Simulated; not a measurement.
Reactions of BrF2HSi, SMILES `F[SiH](F)Br`.

Program: an electronic-structure code. Geometries: PBE0-D4/def2-TZVP. ΔE: electronic, gas phase. CCSD(T)/CBS is the MP2 limit (def2-TZVPP, def2-QZVPP) plus CCSD(T) − MP2 in def2-TZVPP, frozen cores. This one scheme is used for every species. DFT in def2-TZVPP. def2 core potentials past Kr. For Br, Ga, Ge, Sn outer-core shells are correlated without core-valence functions, which leaves a few kJ/mol of doubt a bond. Scalar relativity is left out up to krypton. Each species was taken in one conformer, which may not be the lowest.

| reaction | CCSD(T)/CBS(def2) (kJ/mol) |
| --- | --- |
| `F[SiH](F)Br` + `[Cl][GaH][GeH3]` → `F[SiH](F)[GeH3]` + `[Cl][GaH][Br]` | 5 |
| `F[SiH](F)Br` + H–F → `F[SiH](F)F` + HBr | ? |
| `F[SiH](F)Br` + `CC(C)[O][Al]([F])[Cl]` → `F[Si](F)(F)Br` + `CC(C)[O][AlH][Cl]` | 30 |
| `F[SiH](F)Br` + `[O]1[AlH][SiH2]1` → `F[SiH2]F` + `[Br][Al]1[O][SiH2]1` | -65 |
| `F[SiH](F)Br` + `C[SiH2]C(O)F` → `OC(F)[SiH](F)F` + `C[SiH2]Br` | 0 |
| `F[SiH](F)Br` + `[NH2][Sn]([NH2])([NH2])[Cl]` → `F[Si](F)(Cl)Br` + `[NH2][SnH]([NH2])[NH2]` | ? |
| `F[SiH](F)Br` + `CCCC(C)O` → `CC[SiH](F)Br` + `CC(O)CF` | ? |
| `F[SiH](F)Br` + `O=C[O][SnH3]` → `O=CO[SiH](F)Br` + `[F][SnH3]` | 54 |
| `F[SiH](F)Br` + `OC([SiH3])N[SiH3]` → `F[SiH](Br)N[SiH3]` + `OC(F)[SiH3]` | 76 |
| `F[SiH](F)Br` + `COCOC=O` → `O=CO[SiH](F)Br` + `COCF` | 53 |

Fill in the missing values. (Best estimate.)

The program gave: `F[SiH](F)Br` + H–F → `F[SiH](F)F` + HBr: -60.4 kJ/mol; `F[SiH](F)Br` + `[NH2][Sn]([NH2])([NH2])[Cl]` → `F[Si](F)(Cl)Br` + `[NH2][SnH]([NH2])[NH2]`: +22.2 kJ/mol; `F[SiH](F)Br` + `CCCC(C)O` → `CC[SiH](F)Br` + `CC(O)CF`: +181.7 kJ/mol.

Largest T1 diagnostic: 0.017, for `O=C[O][SnH3]`.

Wall times of runs on species here (2 to 18 atoms): PBE0-D4/def2-TZVPP single point (30 runs), 0.15 to 12 s each on 2 to 8 threads, plus one NVIDIA H100 GPU for 2 of the runs; PBE0-D4/def2-TZVP vibrational analysis (22 runs), 1.2 s to 3.2 min each on 2 to 8 threads, plus one NVIDIA H100 GPU for one of the runs. They ran on various AMD EPYC, Arm Neoverse and Intel Xeon processors (where recorded). Some hosts and some GPUs were shared, so the times are rough. The program was a development build.
